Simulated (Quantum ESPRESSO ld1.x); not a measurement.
ld1.x (Quantum ESPRESSO 7.5) input

```
 &input
    zed=98.0,
    iswitch=1,
    rel=1,
    lsd=1,
    dft='PW',
    config='[Rn] 5f10 6d0.5 7s1.5',
    prefix='ld1',
    max_out_wfc=37,
    file_charge='ld1.rho',
 /
```

Command: `OMP_NUM_THREADS=1 ld1.x < ld1.in > ld1.out`

It prints (banner and zero overlaps left out):

```
     Program LD1 v.7.5 starts

     --------------------------- All-electron run ----------------------------

     scalar relativistic calculation

     atomic number is 98.00
     dft =PW   lsd =1 sic =0 latt =0  beta=0.20 tr2=1.0E-14
     Exchange-correlation= PW
                           (   1   4   0   0   0   0   0)
     mesh =2149 r(mesh) =  99.38811 a.u. xmin = -8.00 dx = 0.00800
     1 Ry =  13.60569312 eV, c = 137.03599908

     n l     nl                  e(Ry)          e(Ha)          e(eV)
     1 0     1S 1( 1.00)     -9976.4617     -4988.2308   -135736.6759
     2 0     2S 1( 1.00)     -1911.9198      -955.9599    -26012.9943
     2 1     2P 1( 3.00)     -1547.9676      -773.9838    -21061.1715
     3 0     3S 1( 1.00)      -492.2409      -246.1205     -6697.2792
     3 1     3P 1( 3.00)      -392.8253      -196.4127     -5344.6606
     4 0     4S 1( 1.00)      -129.8184       -64.9092     -1766.2691
     4 1     4P 1( 3.00)       -97.4672       -48.7336     -1326.1088
     3 2     3D 1( 5.00)      -315.4568      -157.7284     -4292.0078
     5 0     5S 1( 1.00)       -29.6268       -14.8134      -403.0927
     5 1     5P 1( 3.00)       -19.3105        -9.6553      -262.7329
     4 2     4D 1( 5.00)       -68.0396       -34.0198      -925.7260
     6 0     6S 1( 1.00)        -4.2027        -2.1014       -57.1809
     5 2     5D 1( 5.00)        -9.3454        -4.6727      -127.1509
     4 3     4F 1( 7.00)       -37.8809       -18.9405      -515.3961
     6 1     6P 1( 3.00)        -1.8210        -0.9105       -24.7755
     5 3     5F 1( 7.00)        -0.3598        -0.1799        -4.8949
     6 2     6D 1( 0.50)        -0.0851        -0.0426        -1.1582
     7 0     7S 1( 1.00)        -0.3229        -0.1614        -4.3932
     1 0     1S 2( 1.00)     -9976.4615     -4988.2307   -135736.6732
     2 0     2S 2( 1.00)     -1911.9172      -955.9586    -26012.9581
     2 1     2P 2( 3.00)     -1547.9650      -773.9825    -21061.1371
     3 0     3S 2( 1.00)      -492.2046      -246.1023     -6696.7851
     3 1     3P 2( 3.00)      -392.7873      -196.3936     -5344.1432
     4 0     4S 2( 1.00)      -129.7912       -64.8956     -1765.8994
     4 1     4P 2( 3.00)       -97.4420       -48.7210     -1325.7653
     3 2     3D 2( 5.00)      -315.4256      -157.7128     -4291.5845
     5 0     5S 2( 1.00)       -29.5118       -14.7559      -401.5291
     5 1     5P 2( 3.00)       -19.1685        -9.5842      -260.8001
     4 2     4D 2( 5.00)       -68.0118       -34.0059      -925.3473
     6 0     6S 2( 1.00)        -4.0542        -2.0271       -55.1597
     5 2     5D 2( 5.00)        -9.1827        -4.5914      -124.9372
     4 3     4F 2( 7.00)       -37.8424       -18.9212      -514.8727
     6 1     6P 2( 3.00)        -1.7076        -0.8538       -23.2331
     5 3     5F 2( 3.00)        -0.2040        -0.1020        -2.7754
     6 2     6D 2( 0.00)        -0.0370        -0.0185        -0.5032
     7 0     7S 2( 0.50)        -0.2762        -0.1381        -3.7584

     final scf error:  4.0E-15 reached in  30 iterations

     Etot =  -65859.524345 Ry,  -32929.762173 Ha, -896064.477469 eV
     Total magnetization:    5.00 Bohr mag.

     Ekin =   79969.427962 Ry,   39984.713981 Ha, 1088039.496067 eV
     Encl = -169092.537792 Ry,  -84546.268896 Ha,-2300621.178586 eV
     Eh   =   24292.750923 Ry,   12146.375461 Ha,  330519.714171 eV
     Exc  =   -1029.165438 Ry,    -514.582719 Ha,  -14002.509121 eV
```

Run on one thread of a shared host, so times are rough (Intel(R) Xeon(R) Processor @ 2.60GHz): 1 s of CPU time, 1.1 s wall, 30 iterations on 2149 mesh points.
